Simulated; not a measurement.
The numbers below are computed, except where a source is named.
The californium ion Cf2+, 96 electrons, occupied as [Rn] 5f10. Code: a radial shooting solver on a logarithmic mesh with Libxc functionals. Model: Dirac Kohn-Sham, Slater X-alpha with alpha = 0.647, spin-unpolarised, spherical densities, point nucleus; open shells are shared between the two j in proportion to 2j + 1.

X-ray form factor f0, the Fourier transform of the density (f0(0) = 96):

sin(theta)/lambda (1/angstrom)  f0 (electrons)
0.05                                    95.007
0.1                                     92.232
0.15                                    88.192
0.2                                     83.492
0.25                                    78.639
0.3                                     73.969
0.4                                     65.734
0.5                                     59.021
0.6                                     53.492
0.8                                     44.836
1                                       38.340
1.25                                    32.093
1.5                                     27.071
2                                       19.670

Run time: the run behind this took 0.29 s of wall time on one thread (processor not recorded).
